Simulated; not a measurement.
Harmonic frequencies (cm⁻¹) at PBE0-D4/def2-TZVP from the program: 69, 137, 158, 184, 313, 416, 460, 487, 564, 649, 658, 686, 711, 733, 747, 791, 827, 904, 933, 1054, 1122, 1270, 1435, 1442, 1446, 2191, 2203, 2219, 3047, 3081, 3130, 3141, 3144.

(1) Which molecule is it?
A. `C/[C]([GaH2])=C\[S][AlH2]`
B. `SC1[SiH2]C[SiH2]1`
C. `C[SiH]1[SiH2]CS1`
D. `[SiH3]C[SiH2]C=S`

## Answers

(1) C.

Wall-clock times of runs on species here: PBE0-D4/def2-TZVP vibrational analysis (4 runs), 81 s to 4.1 min each. They ran on 2 to 4 threads of various AMD EPYC and Intel Xeon processors (where recorded), plus one NVIDIA H100 GPU for one of the runs. Some shared hosts and GPUs; development build.
